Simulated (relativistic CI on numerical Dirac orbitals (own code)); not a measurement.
Gd¹⁵⁺: computed level list

Computed by Dirac-Coulomb-Breit CI, KLI orbitals optimised for each configuration, a model potential for QED, unscaled Slater integrals (own radial code, finite nucleus).

Configurations in the expansion (outside the closed core [Ar] 3d10): 4s2 4p6 4d10 4f3, 4s2 4p6 4d10 4f2 5s, 4s2 4p6 4d10 4f 5s2, 4s2 4p6 4d10 4f 5s 5p, 4s2 4p6 4d10 4f2 5p, 4s2 4p6 4d10 4f 5p2, 4s2 4p6 4d10 4f 5s 5d, 4s2 4p6 4d10 4f2 5d, 4s2 4p6 4d9 4f4, 4s2 4p6 4d10 4f 5p 5d, 4s2 4p6 4d9 4f2 5s2, 4s2 4p6 4d10 4f 5d2, 4s2 4p6 4d10 4f2 6s, 4s2 4p6 4d10 4f2 5f, 4s2 4p6 4d9 4f2 5s 5p, 4s2 4p6 4d10 4f2 6p, 4s2 4p6 4d9 4f3 5s, 4s2 4p6 4d9 4f2 5p2, 4s2 4p5 4d10 4f4, 4s2 4p6 4d10 4f2 5g, 4s2 4p6 4d10 4f2 6d, 4s2 4p6 4d10 4f2 7s, 4s2 4p6 4d10 4f2 6f, 4s2 4p6 4d10 4f2 7p, 4s2 4p5 4d10 4f2 5s2, 4s2 4p6 4d8 4f3 5s2, 4s 4p6 4d10 4f4, 4s2 4p5 4d10 4f2 5s 5p, 4s2 4p5 4d10 4f3 5s, 4s 4p6 4d10 4f2 5s2. Levels of other configurations are missing.

```tsv
No.	Configuration	Term	J	E (cm⁻¹)	%	Next component (%)	Landé g
41	4s2 4p6 4d10 4f2 5s	4H	13/2	77918	99	1 2I	1.229
42	4s2 4p6 4d10 4f2 5s	2H	9/2	79524	66	14 2G	0.985
43	4s2 4p6 4d10 4f3	2F°	5/2	79567	62	31 2D°	0.968
44	4s2 4p6 4d10 4f2 5s	4F	7/2	80699	94	5 2G	1.219
45	4s2 4p6 4d10 4f3	2F°	7/2	82390	93	3 4s2 4p6 4d10 4f 5s2 2F°	1.144
46	4s2 4p6 4d10 4f2 5s	4F	9/2	82616	64	22 2H	1.206
47	4s2 4p6 4d10 4f2 5s	2G	7/2	87466	74	21 2F	0.943
48	4s2 4p6 4d10 4f2 5s	2H	11/2	88620	95	3 4H	1.089
49	4s2 4p6 4d10 4f2 5s	2F	5/2	89766	92	4 4F	0.876
50	4s2 4p6 4d10 4f2 5s	2G	9/2	91939	69	26 4F	1.157
51	4s2 4p6 4d10 4f3	2G°	9/2	97402	99	1 2H°	1.108
52	4s2 4p6 4d10 4f2 5s	2F	7/2	97638	79	18 2G	1.096
53	4s2 4p6 4d10 4f3	2G°	7/2	99712	98	2 2F°	0.892
54	4s2 4p6 4d10 4f2 5s	2D	5/2	106765	71	23 4P	1.278
55	4s2 4p6 4d10 4f 5s2	2F°	5/2	106872	88	8 4s2 4p6 4d10 4f3 2F°	0.856
56	4s2 4p6 4d10 4f2 5s	2D	3/2	107563	85	8 4P	0.882
57	4s2 4p6 4d10 4f2 5s	4P	1/2	111720	98	1 2S	2.648
58	4s2 4p6 4d10 4f2 5s	4P	3/2	113930	91	6 2D	1.665
59	4s2 4p6 4d10 4f 5s2	2F°	7/2	113977	85	12 4s2 4p6 4d10 4f3 2F°	1.141
60	4s2 4p6 4d10 4f2 5s	2I	13/2	115842	99	1 4H	1.076
61	4s2 4p6 4d10 4f2 5s	2I	11/2	115987	99	1 2H	0.923
62	4s2 4p6 4d10 4f2 5s	4P	5/2	117877	76	23 2D	1.503
63	4s2 4p6 4d10 4f2 5s	2P	1/2	123876	98	1 4P	0.688
64	4s2 4p6 4d10 4f2 5s	2P	3/2	127409	93	6 2D	1.304
65	4s2 4p6 4d10 4f3	2F°	7/2	140849	89	9 4s2 4p6 4d10 4f 5s2 2F°	1.140
66	4s2 4p6 4d10 4f3	2F°	5/2	142733	95	4 4s2 4p6 4d10 4f 5s2 2F°	0.856
67	4s2 4p6 4d10 4f2 5s	2S	1/2	177622	98	1 4P	1.998
68	4s2 4p6 4d10 4f2 5p	4I°	9/2	278746	60	31 2H°	0.808
69	4s2 4p6 4d10 4f2 5p	4H°	7/2	284212	53	33 2G°	0.785
70	4s2 4p6 4d10 4f2 5p	4H°	9/2	288732	41	25 4G°	1.040
71	4s2 4p6 4d10 4f2 5p	4I°	11/2	288852	52	23 4H°	1.012
72	4s2 4p6 4d10 4f2 5p	4G°	5/2	291710	76	18 2F°	0.646
73	4s2 4p6 4d10 4f2 5p	2D°	3/2	294248	47	39 4F°	0.697
74	4s2 4p6 4d10 4f2 5p	4G°	11/2	295504	50	29 2H°	1.190
75	4s2 4p6 4d10 4f2 5p	4G°	7/2	295873	39	24 2G°	1.046
76	4s2 4p6 4d10 4f2 5p	4F°	5/2	298110	31	31 4D°	1.170
77	4s2 4p6 4d10 4f2 5p	4H°	13/2	298206	39	30 2I°	1.144
78	4s2 4p6 4d10 4f2 5p	2G°	9/2	299089	31	28 2H°	1.074
79	4s2 4p6 4d10 4f2 5p	2F°	7/2	302307	32	31 4D°	1.159
80	4s2 4p6 4d10 4f2 5p	2F°	7/2	306939	34	28 4D°	1.175
81	4s2 4p6 4d10 4f2 5p	2H°	9/2	310878	37	30 2G°	1.061
82	4s2 4p6 4d10 4f2 5p	2F°	5/2	321426	58	19 2D°	0.998
83	4s2 4p6 4d10 4f2 5p	2P°	3/2	321562	44	32 2D°	1.198
84	4s2 4p6 4d10 4f2 5p	4D°	1/2	326429	88	10 2P°	0.095
85	4s2 4p6 4d10 4f2 5p	2S°	1/2	327566	55	39 4P°	2.183
```

Energies count from the lowest computed level; ° marks odd parity.

The mean weight of the leading LS term, summed over parents, in these 45 levels is 72 %, and that of the leading jj configuration (from the same eigenvectors) 75 %.

At this charge transitions that keep the count of f electrons are usually good to a few per cent. Terms inside the open d or f shell come out 10 to 20 % too wide with unscaled integrals. Levels and lines within the n = 5 or 6 shells can be off by up to 10 % or somewhat more, and those that change n by about 2 %, since core polarisation is missing. Levels that differ in their count of f electrons can be misplaced by several ten thousand cm⁻¹, since the correlation energy of f electrons is missing or only estimated; rates across such gaps can be off by orders of magnitude.

LS names give the leading component of a level, which can be under half, so a name can repeat, a term be missing and a line seem to break the LS rules.

The run behind this took 15 s (wall time) on one thread (processor not recorded).
